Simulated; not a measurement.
`CC[CH2][GeH3]` → propane + `[GeH2]`  (germylene formation by 1,1-elimination)

Computed with an electronic-structure code on PBE0-D4/def2-TZVP structures; ΔE is electronic, products minus reactants. CCSD(T)/CBS is the MP2 limit (def2-TZVPP, def2-QZVPP) plus CCSD(T) − MP2 in def2-TZVPP, frozen cores. Functionals use def2-TZVPP. For Ge outer-core shells are correlated without core-valence functions, which leaves a few kJ/mol of doubt a bond. Scalar relativity is left out up to krypton. One conformer a species, not always the lowest.

```json
{"level": "LDA (SPW92)", "ΔE (kJ/mol)": "184.6", "difference from CCSD(T)/CBS": "30.9"}
{"level": "BLYP-D4", "ΔE (kJ/mol)": "121.0", "difference from CCSD(T)/CBS": "-32.7"}
{"level": "r2SCAN-D4", "ΔE (kJ/mol)": "161.2", "difference from CCSD(T)/CBS": "7.5"}
{"level": "PBE0-D4", "ΔE (kJ/mol)": "155.7", "difference from CCSD(T)/CBS": "2.0"}
{"level": "CAM-B3LYP-D4", "ΔE (kJ/mol)": "143.2", "difference from CCSD(T)/CBS": "-10.5"}
{"level": "revPBE", "ΔE (kJ/mol)": "120.3", "difference from CCSD(T)/CBS": "-33.4"}
{"level": "r2SCAN", "ΔE (kJ/mol)": "158.9", "difference from CCSD(T)/CBS": "5.2"}
{"level": "r2SCANh", "ΔE (kJ/mol)": "159.4", "difference from CCSD(T)/CBS": "5.7"}
{"level": "BHLYP", "ΔE (kJ/mol)": "130.0", "difference from CCSD(T)/CBS": "-23.7"}
{"level": "MP2/def2-SVP", "ΔE (kJ/mol)": "161.9", "difference from CCSD(T)/CBS": "8.2"}
{"level": "CCSD(T)/def2-SVP", "ΔE (kJ/mol)": "141.8", "difference from CCSD(T)/CBS": "-11.9"}
{"level": "HF/def2-TZVPP", "ΔE (kJ/mol)": "116.5", "difference from CCSD(T)/CBS": "-37.2"}
{"level": "CCSD(T)/def2-TZVPP", "ΔE (kJ/mol)": "157.1", "difference from CCSD(T)/CBS": "3.4"}
{"level": "MP2/def2-QZVPP", "ΔE (kJ/mol)": "171.8", "difference from CCSD(T)/CBS": "18.1"}
{"level": "SCS-MP2/def2-QZVPP", "ΔE (kJ/mol)": "156.1", "difference from CCSD(T)/CBS": "2.4"}
{"level": "HF/CBS(def2)", "ΔE (kJ/mol)": "115.0", "difference from CCSD(T)/CBS": "-38.7"}
{"level": "CCSD(T)/CBS", "ΔE (kJ/mol)": "153.7", "difference from CCSD(T)/CBS": "0"}
```

Largest T1 diagnostic among the species: 0.012.

From PBE to PBE0 (25 % exact exchange), in def2-TZVPP and without D4, ΔE moves by +9.9 kJ/mol. In def2-TZVPP, CCSD(T) changes the Hartree–Fock value by +40.6 kJ/mol (the triples alone add +6.0 kJ/mol) and MP2 changes it by +57.7 kJ/mol. Leaving LDA and LC-ωPBE aside and taking each functional with its dispersion term where it has one, the values, not all of them listed here, spread over 47.4 kJ/mol, from BLYP-D4 to PBE-QIDH. LDA lies +46.2 kJ/mol from PBE without D4.

CCSD(T)/CBS has its own doubt, a few kJ/mol and more with outer-core shells, so smaller differences from it don't rank the levels.

Wall times of runs on species here (3 to 14 atoms): BLYP-D4/def2-TZVPP single point (3 runs), 0.45 to 2.2 s each on 2 to 4 threads; PBE0-D4/def2-TZVPP single point (3 runs), 0.55 to 3.3 s each on 2 to 4 threads; LC-wPBE/def2-TZVPP single point, 2.9 s on 4 threads; CCSD(T)/def2-QZVPP single point, 6.5 s on 2 threads; MP2/def2-QZVPP single point (2 runs), 22 to 27 s each on 2 to 4 threads; PBE0-D4/def2-TZVP vibrational analysis (3 runs), 3 s to 3 min each on 2 to 4 threads. The processor was Intel Xeon at 2.8 GHz (where recorded). Some hosts were shared, so the times are rough. The program was a development build.
